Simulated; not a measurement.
A set of 12 reactions (isomerisation), with CCSD(T)/CBS values in kJ/mol:

```csv
reaction,ΔE
`C1[CH2][GeH2][CH2]1` → `C[CH]1[CH2][GeH2]1`,53.7
`[F][GeH2][CH2][SiH3]` → `C[SiH](F)[GeH3]`,-93.1
`[BH2][GeH]([CH3])[OH]` → `BO[CH2][GeH3]`,-22.8
`COC1CO1` → `CO/C=C/O`,-29.2
`S=C1OCO1` → `O=C1OCS1`,-81.8
`F/C=N/[SiH3]` → `N=C(F)[SiH3]`,56.0
`CO[SiH](O)S` → `CS[SiH](O)O`,-45.0
`N=C=C(F)[SiH3]` → `C[SiH](F)C#N`,-422.9
`C=CC(=C)C` → `C=CCC=C`,28.7
`O[CH]([AlH2])[SiH3]` → `[CH3][AlH][O][SiH3]`,-383.2
`N=CC(=N)O[SiH3]` → `N#CC(N)O[SiH3]`,2.1
`OC[SiH](O)[SiH3]` → `OC([SiH3])O[SiH3]`,56.1
```

Computed with an electronic-structure code on PBE0-D4/def2-TZVP structures; ΔE is electronic, products minus reactants. CCSD(T)/CBS adds triple-zeta CCSD(T) − MP2 to the extrapolated MP2 energy (def2 sets, frozen cores). Double bonds are as drawn, so ΔE can hold a change between cis and trans. DFT in def2-TZVPP. B3LYP here is the variant with VWN-RPA as its local correlation; programs differ in this. For Ge outer-core shells are correlated without core-valence functions, which leaves a few kJ/mol of doubt a bond. Scalar relativity is left out up to krypton. One conformer a species, not always the lowest.

Question: Give the mean, mean absolute and largest difference (level minus CCSD(T)/CBS, kJ/mol) for: PBE-D4, B3LYP-D4, ωB97X-V, ωB97M-V, PBE0, HF/def2-TZVPP, MP2/def2-TZVPP, SCS-MP2/def2-TZVPP, CCSD/def2-TZVPP, HF/def2-QZVPP, MP2/def2-QZVPP, SCS-MP2/def2-QZVPP, HF/CBS(def2), MP2/CBS(def2). (Best estimate.)

Answer: Computed: 
| level | mean | mean absolute | largest |
| --- | --- | --- | --- |
| PBE-D4 | 9.3 | 14.1 | 65.2 |
| B3LYP-D4 | 3.0 | 7.7 | 36.7 |
| ωB97X-V | 4.4 | 7.1 | 22.6 |
| ωB97M-V | 2.1 | 5.3 | 17.6 |
| PBE0 | 7.0 | 9.5 | 44.3 |
| HF/def2-TZVPP | -2.7 | 11.8 | -26.9 |
| MP2/def2-TZVPP | -1.7 | 7.2 | -21.1 |
| SCS-MP2/def2-TZVPP | -1.6 | 7.7 | -17.6 |
| CCSD/def2-TZVPP | 0.2 | 4.5 | -6.7 |
| HF/def2-QZVPP | -3.2 | 12.1 | -29.4 |
| MP2/def2-QZVPP | -2.5 | 6.9 | -22.6 |
| SCS-MP2/def2-QZVPP | -2.5 | 6.7 | -19.5 |
| HF/CBS(def2) | -3.2 | 12.1 | -29.7 |
| MP2/CBS(def2) | -2.9 | 6.8 | -22.9 |

The largest T1 diagnostic in the set is 0.017, for `S=C1OCO1` (customary mark 0.02).

CCSD(T)/CBS is a level of theory with its own doubt, and the functionals carry their triple-zeta basis error, so these figures describe this set and don't rank the functionals.

Wall-clock times of runs on species here (7 to 13 atoms): PBE-D4/def2-TZVPP single point (24 runs), 1.2 to 4.4 s each; B3LYP-D4/def2-TZVPP single point (24 runs), 1.6 to 9 s each; B97M-V/def2-TZVPP single point (12 runs), 3.3 to 12 s each; wB97M-V/def2-TZVPP single point (24 runs), 4.1 to 20 s each; PBE0-D4/def2-TZVP relaxation (24 runs), 9 s to 2.6 min each; PBE0-D4/def2-TZVP vibrational analysis (12 runs), 29 s to 3.6 min each. They ran on 2 to 4 threads of various AMD EPYC, Arm Neoverse and Intel Xeon processors (where recorded). Some hosts were shared with other jobs. The program was a development build.
